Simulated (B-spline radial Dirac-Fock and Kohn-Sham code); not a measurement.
Form factor and incoherent scattering function of Po²⁴⁺

System: Po²⁴⁺, configuration [Kr] 4d10 4f14.

The computed values come from a radial B-spline solver: Dirac-Fock densities. f₀ is the Fourier transform of the spherical electron density, S the Waller-Hartree incoherent function, and s = sin θ/λ.

| s (Å⁻¹) | f₀ | S |
| --- | --- | --- |
| 0 | 60.000 | 0.000 |
| 0.03 | 59.957 | 0.031 |
| 0.04 | 59.923 | 0.056 |
| 0.05 | 59.880 | 0.087 |
| 0.06 | 59.828 | 0.125 |
| 0.08 | 59.694 | 0.222 |
| 0.1 | 59.524 | 0.346 |
| 0.13 | 59.198 | 0.580 |
| 0.17 | 58.639 | 0.981 |
| 0.21 | 57.942 | 1.476 |
| 0.27 | 56.656 | 2.377 |
| 0.34 | 54.829 | 3.629 |
| 0.44 | 51.724 | 5.694 |
| 0.56 | 47.472 | 8.409 |
| 0.71 | 41.823 | 11.877 |
| 0.9 | 34.932 | 16.049 |
| 1.14 | 27.666 | 20.756 |
| 1.45 | 21.250 | 26.013 |
| 1.84 | 16.831 | 31.663 |
| 2.34 | 13.824 | 37.484 |
| 2.97 | 10.932 | 42.643 |
| 3.77 | 7.904 | 46.867 |
| 4.79 | 5.708 | 50.371 |

f₀ starts at the number of electrons, 60, and has fallen to half at s ≈ 1.06 Å⁻¹. The sum of ⟨r²⟩ over the electrons is 6.505 bohr².
